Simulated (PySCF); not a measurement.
**Ions at one geometry of Hg(OCH3)2**

PySCF 2.14.0, RKS PBE0, Hg def2-SVP with ECP60, O def2-SVP, C def2-SVP, H def2-SVP; non-relativistic Hamiltonian with scalar-relativistic core potentials where named; density fitting; no spin-orbit coupling; singlets restricted, open shells unrestricted. The geometry is relaxed for charge 0, singlet, vacuum:

```xyz
11

Hg    0.0000    0.0000   -0.0363
O     1.8947    0.5153    0.0899
C     2.8202    0.0613   -0.8510
H     2.6100    0.4005   -1.8849
H     3.8073    0.4720   -0.5731
H     2.9251   -1.0417   -0.8793
O    -1.8947   -0.5153    0.0898
C    -2.8202   -0.0612   -0.8510
H    -2.6100   -0.4003   -1.8849
H    -3.8073   -0.4720   -0.5731
H    -2.9251    1.0418   -0.8792
```

Energies count from the relaxed state; an electron taken off or put on is at rest in vacuum. Charges and spins are Mulliken's.

| state | energy (eV) | spin squared | charge on Hg1 (e) | spin on Hg1 (e) | dipole about the centre of mass (D) |
| --- | --- | --- | --- | --- | --- |
| charge 0, singlet, vacuum | 0.00 | 0.00 | 0.68 | 0.00 | 1.78 |
| charge +1, doublet, vacuum | 9.15 | 0.76 | 0.91 | -0.01 | 3.33 |

What does the state charge -1, doublet, vacuum give?

energy (eV) 0.78, spin squared 0.75, charge on Hg1 (e) 0.02, spin on Hg1 (e) 0.66, dipole about the centre of mass (D) 0.48.

With an electron taken off (doublet) the charges change, summed by element, by Hg +0.23 e, O +0.36 e, C -0.13 e, H +0.55 e. The vertical ionisation energy is 9.15 eV, against −ε(HOMO) = 7.18 eV of the relaxed state. The level lies 2.0 eV too high, as is usual for semilocal functionals and global hybrids, which keep a self-interaction error.

With an electron put on (doublet) the charges change, summed by element, by Hg -0.67 e, O -0.06 e, C +0.16 e, H -0.43 e. The vertical electron affinity is -0.78 eV, against −ε(LUMO) = 1.08 eV of the relaxed state. The basis has no diffuse functions, which an added electron needs. The added electron's level lies above zero.

Open shells may have lower solutions than those found.

No frequency check is given that shows the relaxed geometry to be a minimum, and it was reached by following one of several unstable modes of a saddle point.

Timing: 4 timed runs behind this (inputs of 11 atoms) took 5.7 s to 2.9 min of wall time each, on 2 threads of Arm Neoverse V1. The hosts were shared, so the times are rough.
